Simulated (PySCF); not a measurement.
PySCF input (M06-2X/def2-TZVPD):

```python
from pyscf import gto, scf, dft

mol = gto.M(
    atom='''
    Sn   -0.00000000   -0.00000000   -1.41351307
    I     0.00000000    0.00000000    1.33350289
    ''',
    basis='def2-tzvpd',
    ecp='def2-tzvp',
    charge=-1,
    spin=2,
    symmetry='C2v',
    verbose=4,
)

mf = dft.UKS(mol, xc='m062x').density_fit(auxbasis='def2-universal-jkfit')
mf.grids.level = 4
mf.conv_tol = 1e-9
mf.max_cycle = 100
mf.max_memory = 1500
mf.kernel()
if not mf.converged:
    mf = mf.newton()
    mf.kernel(mf.make_rdm1())
mf.analyze()
```

Output from the last SCF cycle on, cut off partway through the alpha orbital list:

```
Extra cycle  E= -511.964327514232  delta_E= -4.1e-11  |g|= 3.72e-06  |ddm|= 2.47e-05
converged SCF energy = -511.964327514232  <S^2> = 2.0135496  2S+1 = 3.0090195
**** SCF Summaries ****
Total Energy =                        -511.964327514231741
Nuclear Repulsion Energy =             105.950409551315460
One-electron Energy =                -1115.409902723010873
Two-electron Energy =                  497.495165657463644
Two-electron Coulomb Energy =          537.855432365034858
DFT Exchange-Correlation Energy =      -40.360266707571213
HOMO-LUMO gap [eV] =                     3.302637112860685
Wave-function symmetry = A2
alpha occupancy for each irrep:     A1   A2   B1   B2
                                    11    2    6    6
beta  occupancy for each irrep:     A1   A2   B1   B2
                                    11    2    5    5
**** MO energy ****
alpha MO #1 (A1 #1), energy= -6.90426532424069 occ= 1
alpha MO #2 (A1 #2), energy= -5.11844955553319 occ= 1
alpha MO #3 (A1 #3), energy= -4.89296300378421 occ= 1
alpha MO #4 (B1 #1), energy= -4.88973155893418 occ= 1
alpha MO #5 (B2 #1), energy= -4.88973155721123 occ= 1
alpha MO #6 (A1 #4), energy= -3.43273563238527 occ= 1
alpha MO #7 (B2 #2), energy= -3.4299190549777 occ= 1
alpha MO #8 (B1 #2), energy= -3.4299190539137 occ= 1
alpha MO #9 (A1 #5), energy= -1.86179891314645 occ= 1
alpha MO #10 (B1 #3), energy= -1.86011634039448 occ= 1
alpha MO #11 (B2 #3), energy= -1.86011633923499 occ= 1
alpha MO #12 (A1 #6), energy= -1.85731896890887 occ= 1
alpha MO #13 (A2 #1), energy= -1.85731618360184 occ= 1
alpha MO #14 (A1 #7), energy= -0.944625705284959 occ= 1
alpha MO #15 (B1 #4), energy= -0.941219907364303 occ= 1
alpha MO #16 (B2 #4), energy= -0.941219907351198 occ= 1
alpha MO #17 (A2 #2), energy= -0.939416351229351 occ= 1
alpha MO #18 (A1 #8), energy= -0.939412194101638 occ= 1
alpha MO #19 (A1 #9), energy= -0.58646148535982 occ= 1
alpha MO #20 (A1 #10), energy= -0.318622251532661 occ= 1
alpha MO #21 (B2 #5), energy= -0.152767995013389 occ= 1
alpha MO #22 (B1 #5), energy= -0.152767980258054 occ= 1
alpha MO #23 (A1 #11), energy= -0.144934207201101 occ= 1
alpha MO #24 (B1 #6), energy= -0.0248021227958537 occ= 1
alpha MO #25 (B2 #6), energy= -0.0248021169639436 occ= 1
alpha MO #26 (A1 #12), energy= 0.111940104188172 occ= 0
alpha MO #27 (B1 #7), energy= 0.133026827627504 occ= 0
alpha MO #28 (B2 #7), energy= 0.133026841865817 occ= 0
alpha MO #29 (A1 #13), energy= 0.146472087837472 occ= 0
alpha MO #30 (A1 #14), energy= 0.178092505631678 occ= 0
alpha MO #31 (A1 #15), energy= 0.220524074402667 occ= 0
alpha MO #32 (A2 #3), energy= 0.220524108625032 occ= 0
alpha MO #33 (A1 #16), energy= 0.232098106475373 occ= 0
alpha MO #34 (B1 #8), energy= 0.238642797515995 occ= 0
alpha MO #35 (B2 #8), energy= 0.238642835512215 occ= 0
alpha MO #36 (A1 #17), energy= 0.263855587715967 occ= 0
alpha MO #37 (A1 #18), energy= 0.284166056417162 occ= 0
alpha MO #38 (A2 #4), energy= 0.287905479294198 occ= 0
alpha MO #39 (A1 #19), energy= 0.287907840887836 occ= 0
alpha MO #40 (B2 #9), energy= 0.299638374426001 occ= 0
alpha MO #41 (B1 #9), energy= 0.299638383695555 occ= 0
alpha MO #42 (B2 #10), energy= 0.320136499532061 occ= 0
alpha MO #43 (B1 #10), energy= 0.320136536463171 occ= 0
alpha MO #44 (A1 #20), energy= 0.400907196545034 occ= 0
alpha MO #45 (A1 #21), energy= 0.446697308716599 occ= 0
alpha MO #46 (B2 #11), energy= 0.454536611371511 occ= 0
alpha MO #47 (B1 #11), energy= 0.454536612448988 occ= 0
alpha MO #48 (A1 #22), energy= 0.458883118497318 occ= 0
alpha MO #49 (A2 #5), energy= 0.45888403413764 occ= 0
alpha MO #50 (B1 #12), energy= 0.482849501364609 occ= 0
alpha MO #51 (B2 #12), energy= 0.482849509696405 occ= 0
alpha MO #52 (A1 #23), energy= 0.545535159762007 occ= 0
alpha MO #53 (A1 #24), energy= 0.571859985076602 occ= 0
alpha MO #54 (A2 #6), energy= 0.571877258047574 occ= 0
alpha MO #55 (A1 #25), energy= 0.606739013306695 occ= 0
alpha MO #56 (B2 #13), energy= 0.607581864516764 occ= 0
alpha MO #57 (B1 #13), energy= 0.607581879615525 occ= 0
alpha MO #58 (A1 #26), energy= 0.673539213017205 occ= 0
alpha MO #59 (A1 #27), energy= 0.876080099039874 occ= 0
alpha MO #60 (A2 #7), energy= 0.931745668005036 occ= 0
alpha MO #61 (A1 #28), energy= 0.931750519459783 occ= 0
alpha MO #62 (B1 #14), energy= 0.944075155175627 occ= 0
alpha MO #63 (B2 #14), energy= 0.944075155193137 occ= 0
alpha MO #64 (B1 #15), energy= 0.950205317345246 occ= 0
alpha MO #65 (B2 #15), energy= 0.950205328904912 occ= 0
alpha MO #66 (B1 #16), energy= 0.954873456664683 occ= 0
alpha MO #67 (B2 #16), energy= 0.954873471042074 occ= 0
alpha MO #68 (A1 #29), energy= 0.988128000245541 occ= 0
alpha MO #69 (B1 #17), energy= 1.12688916122658 occ= 0
alpha MO #70 (B2 #17), energy= 1.12688916123735 occ= 0
alpha MO #71 (A1 #30), energy= 1.14524948999018 occ= 0
alpha MO #72 (A2 #8), energy= 1.14649129401245 occ= 0
alpha MO #73 (A1 #31), energy= 1.14649363159063 occ= 0
alpha MO #74 (B2 #18), energy= 1.27835367818229 occ= 0
alpha MO #75 (B1 #18), energy= 1.27835368237465 occ= 0
alpha MO #76 (A1 #32), energy= 1.39057181435186 occ= 0
alpha MO #77 (A1 #33), energy= 1.40453277302924 occ= 0
alpha MO #78 (A2 #9), energy= 1.40455423145244 occ= 0
alpha MO #79 (A1 #34), energy= 1.4360170965366 occ= 0
alpha MO #80 (B1 #19), energy= 1.4480742804458 occ= 0
alpha MO #81 (B2 #19), energy= 1.44807429544551 occ= 0
alpha MO #82 (B2 #20), energy= 1.4812732151743 occ= 0
alpha MO #83 (B1 #20), energy= 1.48127324027149 occ= 0
alpha MO #84 (A2 #10), energy= 1.74932847982672 occ= 0
alpha MO #85 (A1 #35), energy= 1.74938026729958 occ= 0
alpha MO #86 (A1 #36), energy= 1.79095571516316 occ= 0
alpha MO #87 (B2 #21), energy= 1.80947500662592 occ= 0
alpha MO #88 (B1 #21), energy= 1.80947502107336 occ= 0
alpha MO #89 (A1 #37), energy= 1.85968008787163 occ= 0
alpha MO #90 (B1 #22), energy= 2.5206572327775 occ= 0
alpha MO #91 (B2 #22), energy= 2.52065723277503 occ= 0
alpha MO #92 (A2 #11), energy= 2.52176238318429 occ= 0
alpha MO #93 (A1 #38), energy= 2.5218080720191 occ= 0
alpha MO #94 (B1 #23), energy= 2.57930226834302 occ= 0
alpha MO #95 (B2 #23), energy= 2.57930226763048 occ= 0
alpha MO #96 (A1 #39), energy= 2.73356181922504 occ= 0
alpha MO #97 (A1 #40), energy= 3.30620837603089 occ= 0
alpha MO #98 (B1 #24), energy= 3.34973613662211 occ= 0
alpha MO #99 (B2 #24), energy= 3.34973613662214 occ= 0
alpha MO #100 (A1 #41), energy= 3.35410243560552 occ= 0
alpha MO #101 (A2 #12), energy= 3.35410363330162 occ= 0
alpha MO #102 (B1 #25), energy= 3.42020412461063 occ= 0
```
